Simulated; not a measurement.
`CC[SiH2]SC` and `C#C[SiH2]CC` differ in one atom or group.

PBE0-D4/def2-TZVP geometries, multiplicity 1. Each molecule was computed in one conformer, which needn't be the lowest.

```tsv
property	`CC[SiH2]SC`
size of the dipole moment (B3LYP/def2-TZVPP) / D	1.87
HOMO–LUMO gap (ωB97M-V/def2-TZVPP) / eV	11.10
LUMO energy (PBE/def2-TZVPP) / eV	-0.42
size of the dipole moment (PBE/def2-TZVPP) / D	1.87
LUMO energy (ωB97M-V/def2-TZVPP) / eV	2.14
HOMO–LUMO gap (PBE/def2-TZVPP) / eV	5.15
```

(1) Give the same properties after the change, and the shifts. (An estimate is asked.)

Answers

(1) The calculation gave: 
```
                                        property  `C#C[SiH2]CC`  shift
size of the dipole moment (B3LYP/def2-TZVPP) / D           0.85  -1.02
         HOMO–LUMO gap (ωB97M-V/def2-TZVPP) / eV          12.10   1.00
               LUMO energy (PBE/def2-TZVPP) / eV          -0.95  -0.53
  size of the dipole moment (PBE/def2-TZVPP) / D           0.90  -0.97
           LUMO energy (ωB97M-V/def2-TZVPP) / eV           1.85  -0.29
             HOMO–LUMO gap (PBE/def2-TZVPP) / eV           5.86   0.71
```

With PBE0 the HOMO falls by 1.25 eV and the LUMO falls by 0.50 eV, so the gap widens by about 0.75 eV. PBE moves the HOMO by -1.24 eV and ωB97M-V by -1.28 eV. Dipoles are sizes alone; their direction can turn.

B3LYP here is the variant with VWN-RPA as its local correlation; programs differ in this.

Positive LUMOs are unbound, so they and the gaps depend on the basis.

Wall times of runs on species here (13 to 15 atoms): PBE0-D4/def2-TZVPP single point (2 runs), 2.3 to 3.1 s each on 2 to 4 threads, plus one NVIDIA H100 GPU for one of the runs; PBE0-D4/def2-TZVP relaxation (2 runs), 16 to 23 s each on 2 to 4 threads, plus one NVIDIA H100 GPU for one of the runs. They ran on AMD EPYC 7R13 or Arm Neoverse V2. The hosts and some GPUs were shared with other jobs. The program was a development build.
